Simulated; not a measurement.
Input (B2PLYP/def2-TZVPD):

Input:
```yaml
crystal:
  periodic: [false, false, false]
  atoms:
    - {symbol: La, position_ang: [0.00000000, -0.00000000, 0.00000000]}
    - {symbol: Br, position_ang: [-2.26074380, -1.74308589, -0.35770988]}
    - {symbol: Br, position_ang: [-0.02578936, 2.64161005, -1.13951681]}
    - {symbol: Br, position_ang: [2.28653316, -0.89852416, 1.49722668]}
basis:
  gaussian:
    orbitals: def2-TZVPD
hamiltonian:
  xc: {name: B2PLYP}
total_charge: -1
magnetization: {spin_polarized: true, initial_magnetization: 1}
correlation: {electrons: outside_noble_gas}
```

End of the output:

```
integrals: 0.58 GiB planned
1438 factors; integrals over basis functions are off by at most 1.2e-3 eV
mean field: 2.80 GiB planned
mean field evaluation 1: about -210963.6910 eV, gradient 9.1e0 eV
mean field evaluation 2: about -210963.7494 eV, gradient 9.2e0 eV
mean field evaluation 4: about -210964.6856 eV, gradient 2.0e0 eV
mean field evaluation 8: about -210964.7533 eV, gradient 2.5e-1 eV
mean field evaluation 16: about -210964.7565 eV, gradient 1.8e-4 eV
mean field -210964.75645901 eV, -7752.8118028209 hartree, gradient 6.2e-6 eV, S^2 0.751727; 2 other end points of the search recorded, 0 dependent functions left out
46 core orbitals not correlated
reference -210964.75663050 eV, -7752.8118091230 hartree; 13, 12 occupied and 155, 156 virtual orbitals, 1438 factors
second order -17.59425876 eV of doubles, -0.00000000 eV of singles
Total energy: -210969.50708037 eV, -7752.9863849356 hartree
```

The spin state was set by rule; other spins were not relaxed.
